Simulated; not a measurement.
Values are calculated unless marked as measured or tabulated.
Fe I, configuration [Ar] 3d6.25 4s1.75 (fractional occupations, a model configuration).

Level of theory: non-relativistic Kohn-Sham, exchange-only B88, spin-polarised, spherical densities, point nucleus; open shells are filled with parallel spins first (a radial shooting solver on a logarithmic mesh with Libxc functionals).

Energy parts (eV):
| part | energy |
|---|---|
| total | -34356.700 |
| kinetic | 34356.700 |
| electron-nucleus | -81829.741 |
| Hartree | 14597.544 |
| exchange | -1481.203 |

Orbitals (lengths in bohr, moments of r in powers of bohr; <r^-3> diverges for s and p1/2; r(90%) holds 90 % of the orbital's charge):
orbital  occ.  eigenvalue (eV)       <r^4>  r(90%)  <r^-3>
1s up       1        -6932.807  0.00005613   0.105       -
1s down     1        -6932.803  0.00005612   0.105       -
2s up       1        -804.3694     0.01294   0.419       -
2s down     1        -802.4844     0.01285   0.418       -
2p up       3        -693.8631    0.009645   0.388   463.1
2p down     3        -692.4542    0.009555   0.387   464.6
3s up       1         -91.2049      0.9838    1.23       -
3s down     1         -86.8435       1.002    1.23       -
3p up       3         -58.9919       1.366    1.33   57.59
3p down     3         -54.6992       1.414    1.34   56.76
3d up       5          -7.3038       9.241    2.01   4.917
4s up       1          -4.7968       202.1    4.64       -
4s down  0.75          -3.6567       319.5    5.20       -
3d down  1.25          -3.4663       20.52    2.31   4.508

The highest occupied level is 3d down at -3.466 eV. Virial ratio -V/T = 2.00000. The density falls to 0.001 e/bohr^3 at r = 4.48 bohr. Spin moment in Bohr magnetons: 4. Summed over all electrons, <r^2> = 39.59 bohr^2, which gives a Langevin (diamagnetic) susceptibility term of -31.4 x 10^-6 cm^3/mol. The electron density at the nucleus is 1.192e+04 e/bohr^3.

Cost: the run behind this took 0.15 s of wall time on one thread (processor not recorded).
